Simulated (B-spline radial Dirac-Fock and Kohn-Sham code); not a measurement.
# Cross section and asymmetry of the 6p1/2 subshell of Bh

System: the Bh atom, [Rn] 5f14 6d5 7s2 (predicted ground configuration). The computed 6p1/2 threshold is 72.89 eV; without correlation, outer thresholds are uncertain by 1 to 2 eV. With an open shell the threshold is an average over the terms of the final ion.

Method: a relativistic central-field model (Hartree-Slater potential of the initial state, Latter tail, multipole expansion of the photon field, Dirac-Fock thresholds). Computed with an atomic code on a B-spline grid. Interchannel coupling and autoionising resonances are not included, so magnitudes near threshold are approximate.

| kinetic energy (eV) | σ (Mb) | β |
| --- | --- | --- |
| 1.5 | 2.16 | 1.13 |
| 1.9 | 2.21 | 1.21 |
| 2.3 | 2.27 | 1.30 |
| 2.9 | 2.32 | 1.38 |
| 3.7 | 2.37 | 1.46 |
| 4.6 | 2.42 | 1.53 |
| 5.7 | 2.45 | 1.60 |
| 7.2 | 2.46 | 1.67 |
| 9.0 | 2.44 | 1.72 |
| 11.2 | 2.37 | 1.77 |
| 14.0 | 2.25 | 1.81 |
| 17.5 | 2.07 | 1.84 |
| 21.9 | 1.81 | 1.87 |
| 27.4 | 1.54 | 1.88 |
| 34.2 | 1.25 | 1.88 |
| 42.8 | 0.968 | 1.87 |
| 53.5 | 0.727 | 1.84 |
| 66.9 | 0.532 | 1.79 |
| 83.7 | 0.379 | 1.72 |
| 104.7 | 0.260 | 1.62 |
| 130.9 | 0.173 | 1.50 |
| 163.6 | 0.112 | 1.35 |
| 204.6 | 0.0696 | 1.15 |
| 255.8 | 0.0421 | 0.91 |
| 319.9 | 0.0252 | 0.64 |
| 400.0 | 0.0152 | 0.37 |

The cross section shows no minimum in this range. Its largest value, 2.46 Mb, lies 7 eV above threshold. β ranges from 0.37 (at 400.0 eV) to 1.88.
